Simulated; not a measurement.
The numbers below are computed, except where a source is named.
All-electron atom: Au in [Kr] 4d10 4f14 5s2 5p5 5d10 6s1 6d1 (not the ground configuration). Level of theory: scalar-relativistic Kohn-Sham, TASK exchange with Perdew-Wang LDA correlation, spin-polarised, spherical densities, finite nucleus; open shells are filled with parallel spins first (spin-orbit coupling, left out, can overturn this in heavy ions); meta-GGA in the generalised Kohn-Sham scheme; Fermi nuclear charge, rms radius 5.4371 fm (a radial shooting solver on a logarithmic mesh with Libxc functionals).

Radial electron density D(r) = 4 pi r^2 rho(r):

r (bohr),D(r) (e/bohr),spin D(r)
0.002163,30.45,0.00264
0.003076,46.77,0.00405
0.004373,67.58,0.00594
0.006169,89.19,0.00836
0.008772,105.7,0.0121
0.01247,108.9,0.0199
0.01774,100.2,0.0386
0.02502,99.12,0.0721
0.03557,123.9,0.102
0.05058,148.1,0.0674
0.07192,129.5,-0.00532
0.1014,117.0,0.0891
0.1442,137.7,0.187
0.2051,99.01,-0.0233
0.2916,77.61,0.280
0.4114,87.05,0.194
0.585,45.18,0.183
0.8318,22.97,1.29
1.183,15.87,0.930
1.668,7.334,0.580
2.372,2.294,0.587
3.373,0.4349,0.224
4.796,0.04271,0.0318
6.765,0.03949,0.0393
9.619,0.08583,0.0858
13.68,0.09685,0.0969
19.45,0.01875,0.0188
27.43,0.0009520,0.000952

D(r) has 5 maxima, at r = 0.0112, 0.0522, 0.144, 0.377, 12.1 bohr, and minima at 0.0218, 0.0929, 0.265, 5.49 bohr, inside which lie 1.89, 10.99, 29.92, 78.01 electrons.

The calculation behind this needed 0.5 s of wall time on one thread (processor not recorded).
